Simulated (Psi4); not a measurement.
Psi4 was given this input:
```
memory 2 GB

molecule {
1 1
  I    -2.09450792   -0.20477905    0.01661732
  Si   -0.02314993    1.01325078   -0.01259725
  I     2.10168311   -0.10927252   -0.01271287
  H    -0.05618633    2.45922260   -0.03057432
}

set basis def2-svp

energy('scf')
print_variables()
```

What does this run give for the total energy, number of basis functions?


The total energy is -882.4972 Eh. The number of basis functions is 75.
